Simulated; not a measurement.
Born–Oppenheimer molecular dynamics of C2H3F2N3 (10 atoms, charge 0, multiplicity 1). It starts from a relaxed structure.

These are results of an electronic-structure code, UKS B3LYP-D4/STO-3G, not measurements.

```yaml
ensemble: NVE (velocity Verlet)
time_step: 0.5 fs
steps_asked: 232
starting_velocities_drawn_for: 400 K
seed: 617286
```

Frames 1 fs apart, positions in Å.

Velocities at 20 fs (Å/ps):

```
N 0.42 -3.34 -0.58
C -0.68 5.50 1.30
N 0.64 -2.64 -0.41
C 2.18 -5.00 5.45
N 1.46 0.84 2.79
F -3.85 -0.15 -2.21
F 0.99 1.12 -2.63
H -4.44 16.62 -6.38
H -9.24 29.33 -3.88
H 14.71 1.16 -3.74
```

```xyz
10
Properties=species:S:1:pos:R:3 time_fs=20 energy_less_start_eV=0.228 T=181
N 0.174 -3.175 -0.418
C 0.207 -2.073 0.040
N 0.295 -0.753 0.535
C -0.156 0.332 -0.381
N -0.019 1.591 0.506
F -1.531 0.146 -0.785
F 0.665 0.384 -1.498
H -0.107 -0.654 1.487
H 1.002 1.908 0.605
H -0.405 2.362 -0.060
10
Properties=species:S:1:pos:R:3 time_fs=21 energy_less_start_eV=0.252 T=157
N 0.175 -3.178 -0.419
C 0.206 -2.067 0.041
N 0.296 -0.756 0.534
C -0.154 0.327 -0.375
N -0.018 1.592 0.509
F -1.534 0.146 -0.787
F 0.666 0.385 -1.501
H -0.113 -0.636 1.484
H 0.992 1.932 0.599
H -0.395 2.368 -0.067
10
Properties=species:S:1:pos:R:3 time_fs=22 energy_less_start_eV=0.277 T=133
N 0.175 -3.182 -0.419
C 0.205 -2.061 0.042
N 0.297 -0.760 0.534
C -0.153 0.324 -0.370
N -0.017 1.592 0.513
F -1.536 0.146 -0.789
F 0.667 0.386 -1.504
H -0.120 -0.618 1.484
H 0.981 1.945 0.592
H -0.393 2.379 -0.080
10
Properties=species:S:1:pos:R:3 time_fs=23 energy_less_start_eV=0.312 T=99
N 0.176 -3.185 -0.419
C 0.204 -2.056 0.043
N 0.299 -0.765 0.534
C -0.153 0.322 -0.366
N -0.016 1.593 0.516
F -1.538 0.146 -0.790
F 0.667 0.387 -1.507
H -0.126 -0.601 1.487
H 0.974 1.947 0.582
H -0.397 2.392 -0.095
10
Properties=species:S:1:pos:R:3 time_fs=24 energy_less_start_eV=0.334 T=79
N 0.176 -3.186 -0.419
C 0.203 -2.053 0.044
N 0.301 -0.770 0.534
C -0.153 0.322 -0.362
N -0.017 1.595 0.519
F -1.538 0.147 -0.792
F 0.668 0.387 -1.510
H -0.131 -0.586 1.489
H 0.975 1.938 0.572
H -0.406 2.398 -0.107
10
Properties=species:S:1:pos:R:3 time_fs=25 energy_less_start_eV=0.312 T=100
N 0.177 -3.187 -0.418
C 0.202 -2.053 0.043
N 0.302 -0.774 0.536
C -0.153 0.323 -0.360
N -0.018 1.597 0.521
F -1.537 0.148 -0.793
F 0.668 0.388 -1.512
H -0.132 -0.575 1.488
H 0.985 1.921 0.560
H -0.416 2.395 -0.114
10
Properties=species:S:1:pos:R:3 time_fs=26 energy_less_start_eV=0.251 T=159
N 0.178 -3.185 -0.417
C 0.200 -2.056 0.042
N 0.304 -0.778 0.538
C -0.155 0.325 -0.359
N -0.021 1.601 0.523
F -1.535 0.150 -0.793
F 0.667 0.388 -1.514
H -0.130 -0.570 1.484
H 1.001 1.896 0.547
H -0.426 2.382 -0.113
10
Properties=species:S:1:pos:R:3 time_fs=27 energy_less_start_eV=0.191 T=216
N 0.179 -3.183 -0.415
C 0.198 -2.061 0.040
N 0.306 -0.782 0.541
C -0.156 0.329 -0.359
N -0.025 1.604 0.523
F -1.532 0.151 -0.793
F 0.667 0.388 -1.516
H -0.124 -0.570 1.479
H 1.018 1.865 0.532
H -0.435 2.363 -0.106
10
Properties=species:S:1:pos:R:3 time_fs=28 energy_less_start_eV=0.167 T=239
N 0.180 -3.180 -0.413
C 0.196 -2.067 0.038
N 0.307 -0.785 0.544
C -0.159 0.333 -0.361
N -0.029 1.608 0.524
F -1.528 0.153 -0.793
F 0.666 0.388 -1.518
H -0.118 -0.576 1.475
H 1.031 1.829 0.515
H -0.444 2.343 -0.098
10
Properties=species:S:1:pos:R:3 time_fs=29 energy_less_start_eV=0.172 T=235
N 0.181 -3.177 -0.411
C 0.194 -2.073 0.035
N 0.309 -0.787 0.547
C -0.161 0.338 -0.364
N -0.033 1.611 0.525
F -1.523 0.155 -0.793
F 0.664 0.388 -1.519
H -0.111 -0.587 1.477
H 1.036 1.791 0.497
H -0.455 2.330 -0.092
10
Properties=species:S:1:pos:R:3 time_fs=30 energy_less_start_eV=0.175 T=232
N 0.181 -3.175 -0.410
C 0.192 -2.079 0.034
N 0.311 -0.789 0.550
C -0.164 0.343 -0.367
N -0.036 1.613 0.525
F -1.517 0.157 -0.792
F 0.663 0.387 -1.519
H -0.106 -0.603 1.485
H 1.032 1.754 0.479
H -0.467 2.329 -0.091
10
Properties=species:S:1:pos:R:3 time_fs=31 energy_less_start_eV=0.170 T=237
N 0.182 -3.175 -0.409
C 0.190 -2.083 0.034
N 0.314 -0.790 0.552
C -0.168 0.348 -0.371
N -0.039 1.613 0.526
F -1.510 0.159 -0.791
F 0.660 0.387 -1.520
H -0.103 -0.622 1.499
H 1.020 1.722 0.461
H -0.480 2.339 -0.096
```

Of the whole run (116 fs, mean temperature of the second half 203 K): The conserved energy stayed within 0.22 meV per atom of its start (net change 0.17 meV per atom), so the integration is sound. Over the second half the temperature averaged 0.51 of the 400 K drawn at the start: a run that starts near a minimum puts about half its kinetic energy into the potential. A run of 0.12 ps of so small a system gives no equilibrium averages. Limits of this set-up: minimal basis.

Time of the run: 14 min on 1 thread of Arm Neoverse V2 (shared host), peak memory 0.14 GiB.
